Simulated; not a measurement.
Compare A (`N[CH]([SiH3])[ZnH]`) with its isomer B (`N[CH2][Zn][SiH3]`).

Computed with an electronic-structure code on PBE0-D4/def2-TZVP structures; ΔE is electronic, products minus reactants. CBS: MP2 limit from def2 TZ/QZ plus the TZ coupled-cluster correction, frozen cores. DFT in def2-TZVPP. B3LYP here is the variant with VWN-RPA as its local correlation; programs differ in this. Scalar relativity is left out up to krypton. Each species was taken in one conformer, which may not be the lowest.

**Question.** Which is lower in electronic energy at CCSD(T)/CBS, and by how much? (Best estimate.)

**Answer.** Computed: B, by 5.8 kcal/mol.

**Question.** Give E(B) − E(A) in kcal/mol with B3LYP-D4, PBE0-D4, CCSD/def2-TZVPP, CCSD(T)/def2-TZVPP, HF/def2-TZVPP, MP2/def2-TZVPP, r2SCAN-D4. (Best estimate.)

**Answer.** Computed: B3LYP-D4 -6.1, PBE0-D4 -7.1, CCSD/def2-TZVPP -5.5, CCSD(T)/def2-TZVPP -5.1, HF/def2-TZVPP -6.4, MP2/def2-TZVPP -3.8, r2SCAN-D4 -6.2. None reverses the order clearly.

Largest T1 diagnostic: 0.014.

The D4 term adds +2.0 kcal/mol with B3LYP and +1.1 kcal/mol with PBE0; it sums over pairs of atoms, weighted by their polarisabilities, and B3LYP, whose exchange is more repulsive, gets the larger term. In def2-TZVPP, CCSD(T) changes the Hartree–Fock value by +1.2 kcal/mol (the triples alone add +0.3 kcal/mol) and MP2 by +2.6 kcal/mol.

Wall times of runs on species here (11 atoms): PBE0-D4/def2-TZVPP single point (2 runs), 4 to 4.3 s each; r2SCAN-D4/def2-TZVPP single point (2 runs), 5.5 to 6.5 s each; PBE0-D4/def2-TZVP relaxation (2 runs), 33 to 55 s each; PBE0-D4/def2-TZVP vibrational analysis, 91 s. They ran on 4 threads of Arm Neoverse V1 or Intel Xeon Platinum 8259CL (where recorded). Some hosts were shared, so the times are rough. The program was a development build.
